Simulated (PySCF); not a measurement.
Two species compared at the same levels of theory.

First species: C4H8N2SSi.
Cartesian coordinates in Å at the GFN2-xTB level; atoms count from 1:
```xyz
16
C4H8N2SSi angstrom
N     -2.399    1.596   -1.586
C     -2.357    0.763   -0.802
C     -2.252   -0.254    0.201
N     -3.126   -1.160    0.212
C     -1.070   -0.090    1.124
C      0.234   -0.023    0.338
S      1.643    0.097    1.505
Si     3.261    0.255    0.106
H     -3.016   -1.863    0.940
H     -1.035   -0.923    1.830
H     -1.188    0.836    1.695
H      0.251    0.852   -0.313
H      0.371   -0.925   -0.261
H      2.992    1.422   -0.726
H      3.259   -0.962   -0.699
H      4.424    0.388    0.960
```

Second species: C₄H₈N₂SSi.
Bonds: C1–C2, C2–C3 (aromatic), C3–N4 (aromatic), N4–Si5, Si5–S6, N4–C7 (aromatic), C7–N8 (aromatic), C2–N8 (aromatic). Hydrogens: H9, H10, H11 on C1; H12 on C3; H13, H14 on Si5; H15 on S6; H16 on C7.

Levels: PBE0/def2-SVPD for dipole moment, HOMO energy, LUMO energy, HOMO–LUMO gap, static isotropic polarisability and electronic spatial extent ⟨r²⟩ about the centre of nuclear charge; TDDFT PBE0/def2-SVPD for lowest singlet excitation; TDA PBE0/def2-SVPD for lowest triplet excitation (Tamm–Dancoff); GFN2-xTB for rotational constant A and rotational constant C. Geometries: GFN2-xTB. Each structure is a single optimised conformer of the isolated species, non-relativistic unless stated. Electronic properties by PySCF.

Dipoles, sizes and rotational constants follow the conformer. The torsions of the flexible species, by atom-mapped SMILES:
- `[H]/[N:4]=[C:3](/[C:2]#[N:1])[CH2:5][CH2:6][S:7][SiH3:8]`: C2–C3–C5–C6 -56°, C3–C5–C6–S7 -177°, C5–C6–S7–Si8 -178°
- `[CH3:1][c:2]1[cH:3][n:4]([SiH2:5][SH:6])[cH:7][n:8]1`: C3–N4–Si5–S6 -47°, H–S6–Si5–N4 -32°

Values for the first species:

| Item | Value |
| --- | --- |
| Dipole moment | 3.49 D |
| HOMO energy | -7.22 eV |
| LUMO energy | -2.14 eV |
| HOMO–LUMO gap | 5.08 eV |
| Lowest singlet excitation | 4.25 eV |
| Lowest triplet excitation (Tamm–Dancoff) | 3.70 eV |
| Static isotropic polarisability | 107.8 au |
| Electronic spatial extent ⟨r²⟩ about the centre of nuclear charge | 2048 bohr² |
| Rotational constant A | 2.869 GHz |
| Rotational constant C | 0.525 GHz |

Question: Estimate the same properties for the second species, and the change in each.

Answer: 
```csv
property,first,second,second less first
dipole moment,3.49 D,1.77 D,-1.72 D
HOMO energy,-7.22 eV,-6.68 eV,+0.54 eV
LUMO energy,-2.14 eV,-0.30 eV,+1.84 eV
HOMO–LUMO gap,5.08 eV,6.38 eV,+1.30 eV
lowest singlet excitation,4.25 eV,5.44 eV,+1.19 eV
lowest triplet excitation (Tamm–Dancoff),3.70 eV,4.25 eV,+0.55 eV
static isotropic polarisability,107.8 au,104.8 au,-3.0 au
electronic spatial extent ⟨r²⟩ about the centre of nuclear charge,2048 bohr²,1675 bohr²,-373 bohr²
rotational constant A,2.869 GHz,3.290 GHz,+0.421 GHz
rotational constant C,0.525 GHz,0.670 GHz,+0.145 GHz
```

On the first: A dipole of 3.49 D is allowed in C1, and pure rotational transitions are dipole-allowed. The 8 singlets span 4.25 to 6.75 eV, and their oscillator strengths add up to 0.02.

On the second: The principal polarisabilities are 79.8, 103.8 and 130.9 au; their mean is the isotropic value. S1 lies 0.94 eV below the HOMO–LUMO gap; its leading configuration is HOMO→LUMO, weight 0.96.

Of two timed runs behind this (TDDFT PBE0/def2-SVPD; inputs of 16 atoms), the shorter took 60 s of wall time and the longer 67 s, on one thread of Arm Neoverse V1 or Arm Neoverse V2. The hosts were shared with other jobs, which can slow a run.
